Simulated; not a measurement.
trans-V(NH3)2(acac)2 (C10H20N2O4V). Charge 0, multiplicity 4. Geometry PBE-D4/def2-SVP; atoms count from 1.

```tsv
atom	x (Å)	y (Å)	z (Å)
C1	-2.221	-1.887	0.654
C2	-3.594	-2.426	0.305
C3	-1.514	-2.435	1.754
C4	-0.236	-2.008	2.199
C5	0.391	-2.668	3.411
C6	2.220	1.889	-0.652
C7	3.596	2.424	-0.309
C8	1.514	2.436	-1.754
C9	0.236	2.008	-2.198
C10	-0.391	2.667	-3.410
N11	-0.891	1.545	1.260
N12	0.889	-1.542	-1.258
O13	-1.788	-0.941	-0.104
O14	0.463	-1.078	1.650
O15	1.787	0.945	0.107
O16	-0.464	1.080	-1.647
V17	0.000	0.002	0.002
H18	-0.597	2.497	1.000
H19	-0.634	1.400	2.246
H20	-1.917	1.509	1.199
H21	0.618	-2.495	-0.979
H22	1.915	-1.488	-1.221
H23	0.606	-1.413	-2.238
H24	-3.934	-3.222	0.994
H25	-4.333	-1.599	0.313
H26	-3.588	-2.825	-0.731
H27	-2.002	-3.242	2.318
H28	-0.248	-3.454	3.855
H29	0.611	-1.901	4.183
H30	1.369	-3.112	3.130
H31	3.923	3.242	-0.978
H32	3.604	2.789	0.740
H33	4.340	1.602	-0.354
H34	2.002	3.242	-2.319
H35	0.245	3.456	-3.853
H36	-1.372	3.106	-3.133
H37	-0.605	1.899	-4.184
```

Single mean-field runs in def2-TZVP are fitted with def2-universal-jkfit.

(1) Estimate the Mulliken populations of the heavy atoms from the PBE0/def2-TZVP orbitals of the program.

(2) Where does the spin sit?

(3) And the Mayer bond orders between heavy atoms (over 0.3)?

## Answers

(1) 
```
atom  charge (e)  spin (α − β)  d electrons
  C1        0.37          0.08            –
  C2       -0.37         -0.01            –
  C3       -0.49         -0.02            –
  C4        0.36          0.08            –
  C5       -0.37         -0.01            –
  C6        0.37          0.08            –
  C7       -0.37         -0.01            –
  C8       -0.49         -0.02            –
  C9        0.37          0.08            –
 C10       -0.37         -0.01            –
 N11       -0.64         -0.05            –
 N12       -0.64         -0.05            –
 O13       -0.44         -0.05            –
 O14       -0.44         -0.05            –
 O15       -0.44         -0.05            –
 O16       -0.44         -0.05            –
 V17        0.68          2.96         3.60
```
Mulliken values depend strongly on the basis.

(2) Summed by element: C 0.26, N -0.10, O -0.19, V 2.96, H 0.06, of 3 unpaired in all. Largest on single atoms: V17 2.96, C9 0.08, C1 0.08.

(3) O13–V17 0.49 (2.02 Å); O14–V17 0.49 (2.02 Å); O15–V17 0.49 (2.02 Å); O16–V17 0.49 (2.02 Å); C1–C2 0.98 (1.52 Å); C1–C3 1.36 (1.42 Å); C1–O13 1.43 (1.29 Å); C3–C4 1.36 (1.42 Å); C4–C5 0.98 (1.52 Å); C4–O14 1.43 (1.29 Å); C6–C7 0.98 (1.52 Å); C6–C8 1.36 (1.42 Å); C6–O15 1.43 (1.29 Å); C8–C9 1.36 (1.42 Å); C9–C10 0.98 (1.52 Å); C9–O16 1.43 (1.29 Å).
